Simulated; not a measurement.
Reactions of `[BH2][GaH][CH2][SiH2]F`.

Computed with an electronic-structure code on PBE0-D4/def2-TZVP structures; ΔE is electronic, products minus reactants. CBS: MP2 limit from def2 TZ/QZ plus the TZ coupled-cluster correction, frozen cores. This one scheme is used for every species. For Ga, Ge outer-core shells are correlated without core-valence functions, which leaves a few kJ/mol of doubt a bond. Scalar relativity is left out up to krypton. Each species was taken in one conformer, which may not be the lowest.

**Question.** Order these by ΔE at CCSD(T)/CBS, lowest first. (Best estimate.)
A. `[BH2][GaH][CH2][SiH2]F` + `NBO` → `NBO[SiH2]F` + `[BH2][GaH][CH3]`
B. `[BH2][GaH][CH2][SiH2]F` + `[CH3][GeH3]` → `[BH2][GaH][GeH2][CH3]` + `C[SiH2]F`
C. `[BH2][GaH][CH2][SiH2]F` + `CC(O)(F)CF` → `CC(O)(F)[SiH2]F` + `[BH2][GaH][CH2]CF`
D. `[BH2][GaH][CH2][SiH2]F` + `CCOCN` → `[BH2][GaH][O]CC` + `NCC[SiH2]F`
E. `[BH2][GaH][CH2][SiH2]F` + `O[SiH3]` → `F[SiH2]O[SiH3]` + `[BH2][GaH][CH3]`
F. `[BH2][GaH][CH2][SiH2]F` + `NC[SiH3]` → `F[SiH2]NC[SiH3]` + `[BH2][GaH][CH3]`
G. `[BH2][GaH][CH2][SiH2]F` + `C[SiH2][SiH2]Cl` → `[BH2][GaH][SiH2]C` + `F[SiH2]C[SiH2]Cl`
H. `[BH2][GaH][CH2][SiH2]F` + `O[SiH2][SiH2]CF` → `O[SiH2][SiH2][SiH2]F` + `[BH2][GaH][CH2]CF`

**Answer.** E (-1.11 eV), A (-0.94 eV), D (-0.62 eV), F (-0.47 eV), B (-0.33 eV), G (-0.20 eV), H (+0.22 eV), C (+0.67 eV).

Largest T1 diagnostic: 0.014, for `[BH2][GaH][O]CC`.

Wall-clock times of runs on species here: PBE0-D4/def2-TZVP vibrational analysis (13 runs), 22 s to 7.8 min each. They ran on 2 to 4 threads of various AMD EPYC, Arm Neoverse and Intel Xeon processors (where recorded), plus one NVIDIA H100 GPU for one of the runs. Some shared hosts and GPUs; development build.
